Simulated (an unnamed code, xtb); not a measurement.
## CH6FOSi+: 4 structures ranked

4 gas-phase structures of CH6FOSi+, found in a search over its isomers (lower ones may exist). Each was relaxed with GFN2-xTB:

A. `C[Si@H]([OH2+])F`, a singlet
B. `C[OH+][SiH2]F`, a singlet
C. `FC[OH+][SiH3]`, a singlet
D. `[OH2+]C[SiH2]F`, a singlet

**Question.** Make a reasoned guess at their ranking by r2SCAN-D4/def2-SVP single-point energy.

**Answer.** Calculated order at r2SCAN-D4/def2-SVP: A (0.0), B (23.8), D (47.8), C (67.4) kcal/mol.

Energies above the lowest of each column, in kcal/mol; the last columns are at B3LYP-D3(BJ)/def2-SVP geometries and were run for some of them only (a dash: not run or not comparable):

```csv
structure,GFN2-xTB,HF/STO-3G,r2SCAN-D4/def2-SVP,B3LYP-D3(BJ)/def2-SVP,CCSD(T)/def2-SVP + ΔMP2/def2-TZVPP
A,2.1,0.0,0.0,0.0,0.0
B,0.0,8.7,23.8,19.9,21.2
D,38.5,43.2,47.8,44.9,49.8
C,41.8,32.7,67.4,–,–
```

CCSD(T)/def2-SVP + ΔMP2/def2-TZVPP puts A lowest of those it was run on; GFN2-xTB picks B. Flexible structures stand in one conformer each, not always the lowest. Frequencies (B3LYP-D3(BJ)/def2-SVP) were run for A, B, D alone. The ΔMP2 step shifts differences by up to 3.6 kcal/mol, which makes them less sure. ΔMP2 is the change of the MP2 energy from the smaller to the larger basis.

Over these structures GFN2-xTB departs from r2SCAN-D4/def2-SVP by 10.6 kcal/mol on average once a common shift is removed. The r2SCAN-D4/def2-SVP energy: about 3.6 s on a shared host (unnamed code).

Hardware used for the timed runs behind this: one thread of Intel Xeon at 2.5 GHz (Skylake/Cascade Lake). The machines were shared with other jobs. The unnamed code was a development build.
